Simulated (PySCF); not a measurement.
How the electrostatic solvation energy scales with the dielectric constant

System: SZn (SMILES [S]=[Zn]), singlet, at a GFN2-xTB geometry (such geometries of metal compounds can be far from the true shape). Level: PBE/6-31G* (PySCF). Sums are taken with unrounded values, so a last digit can differ.

IEF-PCM at a fixed geometry gives E(solvent) - E(gas) = -37.10 kcal/mol in water (ε = 78.3553). Other solvents: methanol (ε = 32.613), chloroform (ε = 4.7113).

**Question.** Estimate the other solvents by scaling with f(ε) = (ε - 1)/(2ε + 1) (Onsager, for a dipole).

**Answer.** f = 0.4905 for water; each estimate is -37.10 × f(ε)/0.4905.
| solvent | f(ε) | estimate (kcal/mol) | IEF-PCM run (kcal/mol) |
|---|---|---|---|
| methanol | 0.4774 | -36.11 | -35.72 |
| chloroform | 0.3561 | -26.94 | -24.13 |
The scaling leaves out higher multipoles, the cavity's shape and the solute's polarisation. Cavity and dispersion terms are in neither column.
